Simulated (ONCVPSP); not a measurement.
## Before and after: ONCV potential for Th

```
Element                 : Th
Generator               : ONCVPSP 4.0.1
Type                    : optimised norm-conserving Vanderbilt (ONCV)
Functional              : PBE
Relativity              : scalar-relativistic
Frozen core             : [Xe] 4f14 5d10
Valence charge          : 12
Reference configuration : 6s2 6p6 6d2 7s1 (charge +1)
Partial waves           : 6s+7s: rc 2.90 bohr, ncon 4, nbas 8, qcut 3.6 1/bohr, 2 projectors; 6p: rc 2.30 bohr, ncon 4, nbas 7, qcut 4.9 1/bohr, 3 projectors, debl 1.4 Ha; 6d: rc 2.95 bohr, ncon 4, nbas 9, qcut 2.7 1/bohr, 1 projector; f scattering state at 0.2 Ha: rc 2.60 bohr, ncon 4, nbas 7, qcut 4.6 1/bohr, 2 projectors, debl 0.8 Ha
Local potential         : polynomial inside 2.15 bohr (lpopt 5, dvloc0 2 Ha)
Core correction         : none
```

In the f channel the program set the typed energies aside and used -0.360, 0.440 Ha.

Change: all radii scaled by about 1.20 (s 3.48, p 2.76, d 3.54, f 3.12 bohr); local potential polynomial inside 2.58 bohr (lpopt 5, dvloc0 2 Ha).

Cutoffs: the cutoffs (Ha) at which the residual kinetic energy of the hardest occupied pseudo-wave falls to 1 and 0.1 mHa per electron; they do not see the model core or the augmentation charge, which bear on the density cutoff. Errors are all-electron minus pseudo energies relative to the spin-unpolarised reference configuration.

Problem. Predict the effect on cutoff, ghosts and configuration errors.

Solution. The potential gets softer (9.7 Ha and 23 Ha → 6.7 Ha and 20 Ha); of the 4 tests that both files solve, the error grows in 4 and shrinks in 0 by more than 15 % and 0.3 meV (median size 2.9 → 9.2 meV); neither file shows a bound ghost. A larger radius leaves more room for a smooth pseudo-wave, so fewer plane waves are needed. More of the atom is replaced by a form fitted at one configuration, so other configurations suffer.

| quantity | base | changed |
| --- | --- | --- |
| cutoff, loose | 9.7 Ha | 6.7 Ha |
| cutoff, tight | 23 Ha | 20 Ha |
| loose cutoff by channel | s 4.7 Ha, p 9.7 Ha, d 4.5 Ha | s 3.3 Ha, p 6.7 Ha, d 4.2 Ha |
| bound ghosts | none | none |
| GHOST(+) flags under 300 eV | none | none |
| error for 6s2 6p6 6d2 7s2, meV [ΔE -6.89 eV] | +0.6 | -1.2 |
| error for 6s2 6p6 6d2 7s0, meV [ΔE 12.18 eV] | -7.9 | -14 |
| error for 6s2 6p6 6d1 7s0, meV [ΔE 31.00 eV] | +3.0 | +15 |
| error for 6s2 6p6 6d2 7s0 7p1, meV [ΔE 4.01 eV] | -2.7 | -4.7 |

Base: The cutoffs count occupied waves only; projector 2 of the f channel, the hardest unoccupied one, needs 32 Ha at the loose tolerance.

Run times: of two timed runs behind this, the shorter took 4.2 s of wall time and the longer 4.8 s, on one thread (processor not recorded).
